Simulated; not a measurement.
Dy3+, 63 electrons, occupied as [Kr] 4d10 4f10 5s2 5p5 (not the ground configuration).

Calculated with a radial shooting solver on a logarithmic mesh with Libxc functionals: Dirac Kohn-Sham, BP86, spin-unpolarised, spherical densities, finite nucleus; open shells fill j = l - 1/2 first; Fermi nuclear charge, rms radius 5.2218 fm.

Energy parts (eV):
total: -331069.64
kinetic: 363100.15
electron-nucleus: -814526.72
Hartree: 127578.51
exchange-correlation: -7221.58

Orbitals (lengths in bohr, moments of r in powers of bohr; <r^-3> diverges for s and p1/2; r(max) is where P^2 peaks):
orbital  occ.  eigenvalue (eV)   r(max)      <r>  <r^-3>  small-component weight
1s1/2       2        -53626.54  0.01337  0.02112       -                6.07e-02
2s1/2       2        -8948.514  0.07621  0.08922       -                1.35e-02
2p1/2       2        -8513.114  0.05739  0.07437       -                1.35e-02
2p3/2       4        -7712.553  0.06341  0.08142   11010                1.25e-02
3s1/2       2        -2013.039   0.2156   0.2341       -                4.31e-03
3p1/2       2        -1822.826   0.2030   0.2238       -                4.25e-03
3p3/2       4        -1656.580   0.2157   0.2371    2368                3.96e-03
3d3/2       4        -1329.215   0.1708   0.2096   400.5                3.84e-03
3d5/2       6        -1292.912   0.1744   0.2138   353.1                3.75e-03
4s1/2       2        -420.3203   0.4945   0.5301       -                1.38e-03
4p1/2       2        -345.2741   0.4977   0.5407       -                1.30e-03
4p3/2       4        -308.1766   0.5247   0.5713   528.8                1.19e-03
4d3/2       4        -184.5483   0.5300   0.6042   76.09                1.01e-03
4d5/2       6        -177.8397   0.5388   0.6151   66.00                9.84e-04
4f5/2       6         -31.3417   0.5371   0.8347   9.365                5.80e-04
4f7/2       4         -30.4480   0.5424   0.8487   8.977                5.67e-04
5s1/2       2         -76.6739    1.156    1.287       -                2.87e-04
5p1/2       2         -56.0796    1.258    1.434       -                2.30e-04
5p3/2       3         -51.0890    1.337    1.524   70.36                2.04e-04
5d3/2       0         -24.6446    1.762    2.114   5.413                1.04e-04
5d5/2       0         -24.1765    1.795    2.152   4.678                1.01e-04
6s1/2       0         -22.5600    2.792    3.055       -                6.21e-05
6p1/2       0         -17.6093    3.246    3.564       -                4.73e-05
6p3/2       0         -16.7487    3.437    3.742   12.37                4.35e-05

The highest occupied level is 4f7/2 at -30.448 eV. The density falls to 0.001 e/bohr^3 at r = 3.20 bohr. The electron density at the nucleus is 7.406e+05 e/bohr^3. Summed over all electrons, <r^2> = 33.77 bohr^2, which gives a Langevin (diamagnetic) susceptibility term of -26.7 x 10^-6 cm^3/mol.

The calculation behind this needed 0.16 s (wall time) on one thread (processor not recorded).
